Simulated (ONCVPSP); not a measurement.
# protactinium: from the effect back to the setting (ONCV)

Base potential:

ONCVPSP 4.0.1 input, shortened (lines: element, Z, core and valence counts, functional; n l f; lmax; l rc ep ncon nbas qcut; lloc lpopt rc5 dvloc0; l nproj debl; icmod fcfact rcfact), LDA (Perdew-Zunger), scalar-relativistic:

```
  Pa 91.00   14    5        3      upf
    1    0    2.00
    2    0    2.00
    2    1    6.00
    3    0    2.00
    3    1    6.00
    3    2   10.00
    4    0    2.00
    4    1    6.00
    4    2   10.00
    4    3   14.00
    5    0    2.00
    5    1    6.00
    5    2   10.00
    6    0    2.00
    5    3    2.00
    6    1    6.00
    6    2    1.00
    7    0    1.75
    7    1    0.25
    3
    0    3.20    0.00    5    8    1.60
    1    2.50    0.00    4    9    6.00
    2    4.00    0.00    3    7    3.10
    3    1.30    0.00    4    8    7.90
    4    3    1.15    0.00
    0    1    0.30
    1    2    3.40
    2    2    0.90
    3    2    3.70
    0    0.00    0.00
```

Cutoffs, loose and tight: the cutoffs (Ha) at which the residual kinetic energy of the hardest occupied pseudo-wave falls to 1 and 0.1 mHa per electron. They do not see the model core or the augmentation charge, which bear on the density cutoff. Test errors are all-electron minus pseudo excitation energies from the reference, over the configurations 5f2 6p6 6d1 7s2 7p0; 5f2 6p6 6d1 7s1 7p0; 5f2 6p6 6d1 7s0 7p0; 5f3 6p6 6d0 7s2 7p0; variants that change the core or the reference have their own tests. The largest error is taken over the tests solved by every variant that gives reliable tests at all, those not shown here included: 5f2 6p6 6d1 7s0 7p0; 5f2 6p6 6d1 7s1 7p0; 5f2 6p6 6d1 7s2 7p0.

Only the f radius is moved (2 further runs of the sweep failed or gave no value and are left out):

```csv
f radius (bohr),"cutoff, loose","cutoff, tight",bound ghosts,largest test error (meV)
1.16,183 Ha,209 Ha,"s, d",-19
1.4,117 Ha,140 Ha,"s, d",-20
1.48,81 Ha,123 Ha,"s, d",-19
1.62,38 Ha,97 Ha,"s, d",-19
1.78,29 Ha,56 Ha,"s, d",-19
1.92,27 Ha,31 Ha,"s, d",-19
```

**Question.** One more run gave cutoff, loose: 148 Ha; cutoff, tight: 171 Ha; bound ghosts: s, d; largest test error (meV): -20. Which value of the f radius was used?

**Answer.** 1.28 bohr. The loose cutoff moves one way along this sweep, from 183 Ha at 1.16 to 27 Ha at 1.92 bohr, which places the run between 1.16 and 1.4 bohr.

Timing: 8 timed runs behind this took 6.1 to 8.8 s of wall time each (median 6.4 s), on one thread (processor not recorded).
